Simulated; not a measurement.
C2H7FO2Si2, SMILES `C=C[SiH2][Si](O)(O)F` from Hartree–Fock to CCSD(T)

Z-matrix (Å, degrees):
```
Si
C 1 1.863
Si 1 2.336 2 111.7
H 1 1.490 2 111.1 3 -123.2
H 1 1.492 2 109.9 3 119.0
C 2 1.330 1 124.3 3 11.6
H 2 1.090 1 117.6 3 -168.7
O 3 1.638 1 115.0 2 66.7
O 3 1.628 1 109.3 2 -53.5
F 3 1.603 1 108.0 2 -174.0
H 6 1.087 2 121.8 1 179.7
H 6 1.086 2 122.1 1 0.3
H 8 0.958 3 118.3 1 74.7
H 9 0.960 3 118.1 1 167.5
```

Total charge 0; spin multiplicity 1. The structure was optimised at the PBE0-D4/def2-TZVP level. It is one conformer, not always the lowest. Frozen core, restricted reference. CBS rows extrapolate triple and quadruple zeta; past MP2 they add the triple-zeta difference.

| basis | HF (Eh) | MP2 corr. | CCSD corr. | (T) | CCSD(T) total |
| --- | --- | --- | --- | --- | --- |
| def2-TZVPP | -907.17736 | ? | ? | ? | ? |
| def2-QZVPP | -907.21142 | -1.38996 | – | – | – |
| CBS(def2) | -907.21611 | ? | -1.51215 | as TZ | ? |

Fill in the withheld values. (An estimate is asked.)

Computed: def2-TZVPP MP2 corr.: -1.28607; def2-TZVPP CCSD corr.: -1.33130; def2-TZVPP (T): -0.04994; def2-TZVPP CCSD(T) total: -908.55860; CBS(def2) MP2 corr.: -1.46692; CBS(def2) CCSD(T) total: -908.77820.

Wall times of runs on this molecule (14 atoms): PBE0-D4/def2-TZVPP single point, 5.5 s; MP2/def2-QZVPP single point, 8 s; CCSD(T)/def2-TZVPP single point, 19 s; PBE0-D4/def2-TZVP relaxation, 90 s. They ran on one NVIDIA H100 GPU, with 2 threads of AMD EPYC 7R13. The hosts and some GPUs were shared, so the times are rough. The program was a development build.
